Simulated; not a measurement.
```yaml
crystal:
  periodic: [false, false, false]
  atoms:
    - {symbol: Ge, position_ang: [-1.621558, 2.911968, 1.600089]}
    - {symbol: C, position_ang: [0.887407, -1.608592, -0.885391]}
    - {symbol: C, position_ang: [0.315059, -0.576850, -0.326493]}
    - {symbol: C, position_ang: [1.480778, -2.644276, -1.429580]}
    - {symbol: C, position_ang: [-0.249564, 0.448494, 0.238831]}
    - {symbol: C, position_ang: [-0.812132, 1.469246, 0.802544]}
basis:
  gaussian: {orbitals: cc-pVTZ-DK, nuclear_model: gaussian}
total_charge: 1
magnetization: {spin_polarized: true, initial_magnetization: 1}
hamiltonian: {xc: {name: revPBE}, dispersion: d3bj}
output: {forces: true}
```

```sh
$ dft run in.yaml --threads 4 --pin off --events-out ev --progress --plain --max-ram 4787MiB
```

Output, abridged:

```
Functional definition: revPBE
1198 factors; their error is unknown
mean field evaluation 1: about -62215.6776 eV, gradient 8.1e1 eV
mean field evaluation 2: about -60532.5512 eV, gradient 3.5e2 eV
mean field evaluation 4: about -62221.8742 eV, gradient 7.1e1 eV
mean field evaluation 8: about -62279.4964 eV, gradient 7.1e0 eV
mean field evaluation 16: about -62279.9680 eV, gradient 8.0e-3 eV
mean field evaluation 32: about -62279.9692 eV, gradient 1.6e-3 eV
mean field evaluation 64: about -62279.9694 eV, gradient 4.4e-3 eV
mean field evaluation 96: about -62279.8959 eV, gradient 2.8e0 eV
mean field evaluation 128: about -62279.9325 eV, gradient 7.8e-1 eV
mean field evaluation 160: about -62279.9692 eV, gradient 2.9e-6 eV
mean field evaluation 192: about -62278.7695 eV, gradient 1.2e0 eV
mean field evaluation 224: about -62279.9694 eV, gradient 3.6e-2 eV
mean field evaluation 256: about -62279.9693 eV, gradient 3.6e-4 eV
mean field -62279.96935841 eV, -2288.7466590423 hartree, gradient 3.2e-10 eV, S^2 0.810020; 10 other end points of the search recorded, 0 dependent functions left out
reference -62279.96941225 eV, -2288.7466610209 hartree; 31, 30 occupied and 162, 163 virtual orbitals, 1198 factors
Total energy: -62280.34845293 eV, -2288.7605905087 hartree
Relativity: scalar
Atom 0 at    -1.621558     2.911968     1.600089 Å, force    -0.579652     1.037944     0.573189 eV/Å
Atom 1 at     0.887407    -1.608592    -0.885391 Å, force    -1.221414     2.161295     1.146875 eV/Å
Atom 2 at     0.315059    -0.576850    -0.326493 Å, force     0.949935    -1.685846    -0.894670 eV/Å
Atom 3 at     1.480778    -2.644276    -1.429580 Å, force     0.437857    -0.762386    -0.400720 eV/Å
Atom 4 at    -0.249564     0.448494     0.238831 Å, force    -0.937581     1.689697     0.924521 eV/Å
Atom 5 at    -0.812132     1.469246     0.802544 Å, force     1.350855    -2.440704    -1.349195 eV/Å
Dipole moment:    -0.230332     0.401601     0.213794 e Å
```

Run time 2.8 min (4 threads of Arm Neoverse V1 on a shared host), peak host memory 0.6 GiB.

DK, ANO-RCC and x2c sets are all-electron and run with scalar relativity unless a key says otherwise.

The dipole of an ion depends on the origin.
